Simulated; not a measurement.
Species: sum formula SiN3H6Cl (charge 0, singlet). SMILES: [Si](Cl)(N)(N)N

Atoms: Si1, Cl2, N3, N4, N5, H6, H7, H8, H9, H10, H11. Bonds: Si1-Cl2, Si1-N3, Si1-N4, Si1-N5, N3-H6, N3-H7, N4-H8, N4-H9, N5-H10, N5-H11.

Optimised bond lengths (Å) and angles (degrees) at several levels: SVWN5/def2-TZVP with the program; PBE/def2-TZVP with the program; wB97X-V/def2-TZVP with the program.

| coordinate | SVWN5/def2-TZVP | PBE/def2-TZVP | wB97X-V/def2-TZVP |
|---|---|---|---|
| Si1-Cl2 | 2.069 | 2.093 | 2.075 |
| Si1-N3 | 1.699 | 1.722 | 1.708 |
| Si1-N5 | 1.691 | 1.712 | 1.700 |
| N3-H6 | 1.016 | 1.015 | 1.007 |
| N3-H7 | 1.017 | 1.016 | 1.008 |
| Cl2-Si1-N3 | 102.1 | 102.6 | 102.8 |
| Cl2-Si1-N5 | 119.4 | 118.9 | 118.1 |
| N3-Si1-N4 | 124.6 | 124.5 | 123.2 |
| N3-Si1-N5 | 104.9 | 104.7 | 105.5 |
| Si1-N3-H6 | 120.6 | 119.5 | 121.0 |
